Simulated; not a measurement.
C₂H₄BClSi, SMILES `[SiH3]C1=C(Cl)B1`. Charge 0, multiplicity 1.

```xyz
9

Si   -0.863    1.246   -0.166
C     0.129   -0.285    0.152
C     1.069   -1.097   -0.369
Cl    1.997   -1.201   -1.777
B     0.568   -1.471    0.945
H    -0.571    2.222    0.913
H    -0.527    1.841   -1.484
H    -2.301    0.884   -0.131
H     0.500   -2.139    1.916
```

Question: What are the harmonic wavenumbers in cm⁻¹ at PBE0-D4/def2-TZVP (finite differences of forces, unscaled)? (Best estimate.)

Answer: the program gave: 35, 103, 221, 361, 426, 530, 560, 682, 698, 807, 835, 913, 938, 946, 1133, 1295, 1664, 2235, 2242, 2243, 2768.

Question: Is this a minimum?

Answer: Yes, all 21 modes are real.

Question: Give the ideal-gas thermochemistry at 298.15 K and 1 bar (rigid rotor, harmonic oscillator; point group Cs, symmetry number 1).

Answer: Zero-point energy 129.4 kJ/mol; H(298) − E = 149.0 kJ/mol; entropy 346.4 J/(mol·K), of which translation 166.6, rotation 115.1, vibration 64.7; G(298) − E = 45.8 kJ/mol. Modes under 100 cm⁻¹ are hindered rotations or soft bends, so the harmonic entropy is rough.

Question: And at 400, 500, 600, 800 and 1000 K?

Answer: 
| T (K) | H − E (kJ/mol) | S (J/mol/K) | G − E (kJ/mol) |
| --- | --- | --- | --- |
| 400 | 160.2 | 378.4 | 8.8 |
| 500 | 172.8 | 406.5 | -30.4 |
| 600 | 186.7 | 431.9 | -72.4 |
| 800 | 217.6 | 476.1 | -163.3 |
| 1000 | 251.2 | 513.6 | -262.4 |

Wall-clock times of runs on this molecule (9 atoms): PBE0-D4/def2-TZVP relaxation, 4.7 min; PBE0-D4/def2-TZVP vibrational analysis, 7.6 min. They ran on 2 threads of Intel Xeon at 2.5 GHz. The hosts were shared with other jobs. The program was a development build.
